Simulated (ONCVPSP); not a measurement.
# Scattering properties, ONCV potential for Ra

```json
{"Element": "radium", "Generator": "ONCVPSP 4.0.1", "Type": "optimised norm-conserving Vanderbilt (ONCV)", "Functional": "LDA (Perdew-Wang 92)", "Relativity": "fully relativistic", "Frozen core": "[Xe] 4f14 5d10", "Valence charge": "10", "Reference configuration": "6s2 6p6 7s2", "Partial waves": "6s+7s: rc 2.80 bohr, ncon 4, nbas 7, qcut 4.2 1/bohr, 3 projectors, debl 3.7 Ha; 6p: rc 3.00 bohr, ncon 4, nbas 7, qcut 5.5 1/bohr, 2 projectors, debl 2.9 Ha; d scattering state at 0.11 Ha: rc 2.30 bohr, ncon 3, nbas 8, qcut 4.5 1/bohr, 2 projectors, debl 1.3 Ha; f scattering state at 0.31 Ha: rc 2.25 bohr, ncon 5, nbas 8, qcut 5.5 1/bohr, 2 projectors, debl 2.7 Ha", "Local potential": "polynomial inside 1.95 bohr (lpopt 3, dvloc0 0 Ha)", "Core correction": "Teter function, fcfact 3, rcfact 1.25"}
```

Open shells are filled in proportion to 2j + 1.

In the d channel the program set the typed energies aside and used 0.050, 1.350 Ha (j = l + 1/2; the other j can differ).

The phase is arctan(r·R′/R) of the radial function R(r), unwrapped; energies in Ha, scanned from -3 to 5 Ha. A pole is an energy at which the radial function vanishes at the test radius. The pseudo phase is shifted by a multiple of π to meet the all-electron one at the reference energy, and phase errors are pseudo minus all-electron; the curves can meet again beyond the range given. Levels narrower than the energy grid can be missing from the lists of poles.

Problem. For each channel, where are the poles, and over which energies does the pseudopotential scatter like the atom?

Solution.

| channel | radius (bohr) | reference energy (Ha) | poles, all-electron | poles, pseudo | unbroken range about the reference energy with phases within 0.05 rad | phase error 1 Ha above the reference energy (rad) |
| --- | --- | --- | --- | --- | --- | --- |
| s | 2.85 | -0.13 | -1.17, 2.15 | -1.17, 2.15 | the whole range | -0.000 |
| p3/2 | 3.04 | -0.56 | -0.31, 2.64 | -0.31, 2.64 | below 4.0 | -0.003 |
| p1/2 | 3.04 | -0.77 | -0.62, 2.19 | -0.62, 2.19 | below 3.6 | -0.007 |
| d5/2 | 2.34 | 0.05 | -2.42, 2.05 | 2.03, 4.68 | -2.1 to 2.9 | -0.000 |
| d3/2 | 2.34 | 0.05 | -2.63, 1.91 | 1.90, 4.89 | -2.4 to 3.0 | -0.000 |
| f7/2 | 2.28 | 0.31 | 0.67, 4.61 | 0.67, 4.65 | the whole range | +0.002 |
| f5/2 | 2.28 | 0.31 | 0.64, 4.56 | 0.64, 4.59 | the whole range | +0.003 |

Phases in the f7/2 channel:

```
E (Ha)  all-electron  pseudo
 -2.98         1.359   1.359
 -2.54         1.338   1.338
 -2.10         1.309   1.310
 -1.66         1.269   1.269
 -1.22         1.203   1.203
 -0.78         1.071   1.072
 -0.34         0.658   0.659
  0.10        -0.876  -0.876
  0.54        -1.492  -1.492
  0.98        -1.714  -1.714
  1.42        -1.948  -1.946
  1.86        -2.575  -2.568
  2.30        -3.916  -3.913
  2.74        -4.370  -4.369
  3.18        -4.525  -4.525
  3.62        -4.606  -4.606
  4.06        -4.660  -4.659
  4.50        -4.702  -4.700
  4.94        -4.741  -4.736
```

The ONCVPSP run behind this took 8.4 s of wall time on one thread (processor not recorded).
